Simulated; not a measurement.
Reactions of CH$_{7}$F$_{2}$NSi$_{2}$ (`CN([SiH2]F)[SiH2]F`).

Program: an electronic-structure code. Geometries: PBE0-D4/def2-TZVP. ΔE: electronic, gas phase. CCSD(T)/CBS is the MP2 limit (def2-TZVPP, def2-QZVPP) plus CCSD(T) − MP2 in def2-TZVPP, frozen cores. This one scheme is used for every species, atoms too. Functionals use def2-TZVPP. No spin–orbit coupling; open shells (•) take unrestricted orbitals. Spin–orbit coupling would lower the free atoms: a little for C, F, Si. One conformer a species, not always the lowest.

```
                                                             reaction  CCSD(T)/CBS(def2) (kJ/mol)
    `CN([SiH2]F)[SiH2]F` + `N=C(N)S` → `N=C(S)N[SiH2]F` + `CN[SiH2]F`                           3
             `CN([SiH2]F)[SiH2]F` + HCl → `CN([SiH2]F)[SiH2]Cl` + H–F                          40
             `CN([SiH2]F)[SiH2]F` + CH₃OH → `CO[SiH2]F` + `CN[SiH2]F`                         -40
              `CN([SiH2]F)[SiH2]F` + `BO` → `BO[SiH2]F` + `CN[SiH2]F`                           ?
`CN([SiH2]F)[SiH2]F` + `BOC(C)=O` → `CC(=O)O[SiH2]F` + `BN(C)[SiH2]F`                         -53
                        `CN([SiH2]F)[SiH2]F` → `CN[SiH2]F` + `F[SiH]`                         278
                   `CN([SiH2]F)[SiH2]F` → `C[N][SiH2]F`• + `F[SiH2]`•                           ?
                 `CN([SiH2]F)[SiH2]F` → C• + 2 F• + 7 H• + N• + 2 Si•                           ?
              `CN([SiH2]F)[SiH2]F` + H₂O → `CN([SiH2]O)[SiH2]F` + H–F                          43
                `CN([SiH2]F)[SiH2]F` + H₂ → `CN([SiH3])[SiH2]F` + H–F                         131
```

Task: Fill in the missing values. (Estimate.)

Result: Computed: `CN([SiH2]F)[SiH2]F` + `BO` → `BO[SiH2]F` + `CN[SiH2]F`: -28.7 kJ/mol; `CN([SiH2]F)[SiH2]F` → `C[N][SiH2]F`• + `F[SiH2]`•: +499.5 kJ/mol; `CN([SiH2]F)[SiH2]F` → C• + 2 F• + 7 H• + N• + 2 Si•: +4836.4 kJ/mol.

Largest T1 diagnostic: 0.015, for `BOC(C)=O`.

Wall times of runs on species here (2 to 14 atoms): PBE0-D4/def2-TZVPP single point (21 runs), 0.05 to 11 s each on 2 to 4 threads, plus one NVIDIA H100 GPU for 3 of the runs; PBE0-D4/def2-TZVP vibrational analysis (16 runs), 0.15 s to 4.9 min each on 2 to 4 threads, plus one NVIDIA H100 GPU for one of the runs. They ran on various AMD EPYC, Arm Neoverse and Intel Xeon processors (where recorded). Some hosts and some GPUs were shared, and the program was a development build.
